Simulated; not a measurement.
Input:

Input:
```yaml
crystal:
  periodic: [false, false, false]
  atoms:
    - {symbol: F, position_ang: [-1.09387531, -1.24703347, 0.00576626]}
    - {symbol: Ge, position_ang: [-0.00000000, -0.00000000, 0.00000000]}
    - {symbol: F, position_ang: [1.62656133, -0.32365871, -0.03510244]}
    - {symbol: F, position_ang: [-0.53268602, 1.57069217, 0.02933618]}
basis:
  gaussian:
    orbitals: def2-SVP
hamiltonian:
  xc: {name: PBE0}
total_charge: 1
```

Predict the final energy.

-2375.18078 Eh (PBE0/def2-SVP). The basis has 74 functions.
